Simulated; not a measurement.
The numbers below are computed, except where a source is named.
Rb4+, 33 electrons, occupied as [Ar] 3d10 4s2 4p3.

Level of theory: non-relativistic Kohn-Sham, PBEsol, spin-unpolarised, spherical densities, point nucleus; relativity is left out, which matters for an element this heavy (a radial shooting solver on a logarithmic mesh with Libxc functionals).

Energy parts (hartree):
| part | energy |
|---|---|
| total | -2933.33541 |
| kinetic | 2931.65326 |
| electron-nucleus | -6942.87120 |
| Hartree | 1173.69000 |
| exchange-correlation | -95.80747 |

Orbitals (lengths in bohr, moments of r in powers of bohr; <r^-3> diverges for s and p1/2; r(90%) holds 90 % of the orbital's charge):
| orbital | occ. | eigenvalue (hartree) | r(90%) | <1/r> | <r^-3> |
|---|---|---|---|---|---|
| 1s | 2 | -543.3884 | 0.0735 | 36.48 | - |
| 2s | 2 | -73.28141 | 0.281 | 8.128 | - |
| 2p | 6 | -66.73449 | 0.255 | 8.114 | 1519 |
| 3s | 2 | -12.44648 | 0.774 | 2.727 | - |
| 3p | 6 | -10.08294 | 0.795 | 2.624 | 228.7 |
| 3d | 10 | -5.81773 | 0.847 | 2.402 | 31.07 |
| 4s | 2 | -2.82896 | 2.00 | 0.9663 | - |
| 4p | 3 | -2.21893 | 2.23 | 0.8682 | 29.96 |

The highest occupied level is 4p at -60.380 eV. The electron density at the nucleus is 3.504e+04 e/bohr^3. The density falls to 0.001 e/bohr^3 at r = 3.04 bohr. Summed over all electrons, <r^2> = 18.33 bohr^2, which gives a Langevin (diamagnetic) susceptibility term of -14.5 x 10^-6 cm^3/mol. Virial ratio -V/T = 2.00057.

The run behind this needed 0.08 s (wall time) on one thread (processor not recorded).
